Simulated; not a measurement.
Fractional charge and spin in the 6s shell of radium: the spin-up occupation runs from 0 to 1 and the spin-down occupation from 0 to 1; the fullest corner is Ra2+, [Xe] 4f14 5d10 6p6 6s(up 1, down 1). Calculated with a radial shooting solver on a logarithmic mesh with Libxc functionals: scalar-relativistic Kohn-Sham, r2SCAN, spin-polarised, spherical densities, finite nucleus; meta-GGA in the generalised Kohn-Sham scheme; Fermi nuclear charge, rms radius of each element as measured or else 0.836 A^(1/3) + 0.57 fm. Energy (eV) above the fullest corner. The planes named below are the two flat planes that join the four corners, with an edge along up + down = one added electron.

\begin{tabular}{lrrrrr}
down \ up & 0 & 0.25 & 0.5 & 0.75 & 1 \\ \hline
0 & 120.188 & 102.432 & 85.413 & 69.129 & 53.580 \\
0.25 & 102.432 & 85.516 & 69.328 & 53.868 & 39.133 \\
0.5 & 85.413 & 69.328 & 53.965 & 39.320 & 25.390 \\
0.75 & 69.129 & 53.868 & 39.320 & 25.480 & 12.347 \\
1 & 53.580 & 39.133 & 25.390 & 12.347 & 0.000 \\
\end{tabular}

Corners above the fullest one (they belong to Ra3+ and the next ion): (up 1, down 0) 53.580 eV, (up 0, down 1) 53.580 eV, (up 0, down 0) 120.19 eV. With half an added electron in each spin the energy lies 0.385 eV from the planes, and with half an added electron in spin up alone -1.471 eV. The planes are only a guide here: the flat-plane condition holds for ground states with one frontier orbital, while this shell lies below other occupied shells, so the corners above the fullest one are inner-hole states and not the ground states of those ions.

Run times: 15 timed runs behind this needed 0.25 to 0.29 s of wall time each (median 0.27 s), on one thread (processor not recorded).
